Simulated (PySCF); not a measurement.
Series: strange bonding at carbon and silicon. Gas-phase values, no solvent. Each species was relaxed from one start; no search for lower structures was made at this level. Strings in code marks are SMILES.

The S1 excitation (TDA) from two functionals at the same geometries (B3LYP-D3(BJ)/def2-SVP), both in PySCF: PBE-D3(BJ)/def2-SVP and B3LYP-D3(BJ)/def2-SVP. B3LYP has the VWN-RPA correlation part, as in Gaussian. Excitations are Tamm–Dancoff values on a coarser integration grid. The basis has no diffuse functions, so Rydberg states are missing or too high. The disilyne is in a folded, partly bridged form, in which each silyl group leans over the central Si–Si bond towards the far silicon atom, and not in the usual trans-bent form.

| species | PBE-D3(BJ)/def2-SVP (eV) |
|---|---|
| [1.1.1]propellane `C1C23CC12C3` | 7.46 |
| diboryne with two imidazolylidenes `[B-](#[B-]c1[nH]cc[nH+]1)c1[nH]cc[nH+]1` | 2.14 |
| disilyne with silyl groups `[SiH3][Si]#[Si][SiH3]` | 2.61 |
| twistane `C1CC2CC3CCC2CC13` | 6.91 |

Question: What does B3LYP-D3(BJ)/def2-SVP give for each?

Answer: 
- [1.1.1]propellane `C1C23CC12C3`: 7.86
- diboryne with two imidazolylidenes `[B-](#[B-]c1[nH]cc[nH+]1)c1[nH]cc[nH+]1`: 2.13
- disilyne with silyl groups `[SiH3][Si]#[Si][SiH3]`: 2.67
- twistane `C1CC2CC3CCC2CC13`: 7.60
Over these rows, drawn at random from the members with no instability flagged (it was tested for open shells, ions and some series alone), PBE minus B3LYP-D3(BJ): mean -0.29 eV, from -0.69 eV to +0.01 eV.
